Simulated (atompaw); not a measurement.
# PBEsol PAW (atompaw) dataset for zinc (Zn), scalar-relativistic all-electron reference.

Zn (Z = 30), PAW, made with atompaw 4.2.0.5 (PBEsol, scalar-relativistic). Core [Ne], reference 3s2 3p6 3d10 4s0 4p0 (charge +2). Waves: 3s (bound): rc 0.80 bohr; 4s (bound, empty): rc 1.10 bohr; 3p (bound): rc 0.85 bohr; 4p (bound, empty): rc 1.60 bohr; 3d (bound): rc 1.60 bohr; 3d channel at -1.8 Ry: rc 1.60 bohr. Local part: bessel scheme, radius 1.15 bohr. Core correction: smooth core density matched at 1.05 bohr. Augmentation charge: besselshape compensation charge, radius 1.20 bohr; PAW radius 1.60 bohr; waves and projectors: custom polynom vanderbiltortho.

All-electron outer shells of the reference configuration (PBEsol, scalar-relativistic, ld1.x):

| shell | level (eV) | outermost node (bohr) | outermost maximum (bohr) |
| --- | --- | --- | --- |
| 2p | -1023.95 | – | 0.15 |
| 3s | -149.76 | 0.28 | 0.59 |
| 3p | -104.12 | 0.25 | 0.59 |
| 3d | -30.83 | – | 0.57 |
| 4s | -22.83 | 0.84 | 1.89 |
| 4p | -15.43 | 0.91 | 2.28 |

Q: Does the generator finish with these settings?

A: Yes, a potential is produced.

Q: Estimate the cutoffs (Ry, on a coarse ladder) from which the occupation-weighted sum of valence levels, in a spherical-Bessel basis at the reference potential, stays within 10 and 1 mRy of its value at 400 Ry.

A: 140 Ry and 200 Ry.

Q: Does the potential have ghost states?

A: No extra level below or beside the all-electron valence levels (s, p, d, f tested).

Q: Is the overlap operator S = 1 + Σ q|β⟩⟨β| positive definite (Bessel basis up to 400 Ry)?

A: Yes: its lowest eigenvalue is 0.51 (p channel).

Q: Which valence shell sets the plane-wave cutoff?

A: 3p: its level needs 160 Ry to come within 1 mRy, against 100 Ry for 3s.

Cost: the atompaw run behind this took 3 s (wall time) on one thread (processor not recorded).
